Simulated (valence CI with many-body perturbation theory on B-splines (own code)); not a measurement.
Questions on Md⁹⁶⁺

Computed by valence CI with perturbative core correlation (CI+MBPT): three valence electrons over a frozen Dirac-Fock core [He], radial functions for each j: 11 s, 11 p, 10 d, 8 f, 5 g, 2 h, with the one-electron correlation potential Σ1, the two-electron term Σ2, the three-electron term Σ3, Breit, model QED; selected CI, second order for the rest, scaled by the run's own slope (own B-spline code, finite nucleus).

The last digits are not significant, and no measured levels were compared; by estimate large intervals hold to a few tenths of a per cent, small ones and those within an open d or f shell to about a per cent.

Levels are named by their leading jj configuration (3d3/2^4 stands for four electrons in 3d with j = 3/2), which in mixed levels can hold well under half, so a name can repeat and another be missing.

Rates and lifetimes use the calculated energies. Strong lines usually hold to 10 to 20 %, long lifetimes can be off by a factor of two.

Task: What is the ground level?

Result: (2s^2 2p1/2) J=1/2, composition 100 % 2s²2p ²P°, g = 0.558.

Task: Name the longest-lived excited levels whose lifetime is computed, and their main decay.

Result: (2s 2p1/2 2p3/2) J=5/2 at 508.3 Ry lives 18.5 ps, mostly by E2 to (2s 2p1/2^2) J=1/2.

Task: What is the ionisation energy?

Result: 40133 eV; NIST lists 40100 ± 400 eV (theoretical).

Task: How well does LS coupling describe the low levels?

Result: Among the lowest 20 levels the leading LS term, summed over configurations, holds 76 % on average. For single configurations the figures are 75 % in LS and 100 % in jj coupling. Terms mix most in the J = 1/2 level at 35.2 Ry, where the leading one holds 46 %.

Task: Among levels below 2655.5 Ry, which E1 lines absorb most strongly from the ground level?

Result: to (2s^2 3d3/2) J=3/2 at 0.04915 nm, f = 0.449; to (2s 2p1/2 2p3/2) J=3/2 at 0.1761 nm, f = 0.320; to (2s 2p1/2 3p1/2) J=3/2 at 0.05269 nm, f = 0.185.

Task: Where does the other parity begin?

Result: At (2s 2p1/2^2) J=1/2, 35.2 Ry.

Timing: the calculation behind this needed 71 s of wall time on one thread of Arm Neoverse V2. The host was shared, so the time is rough.
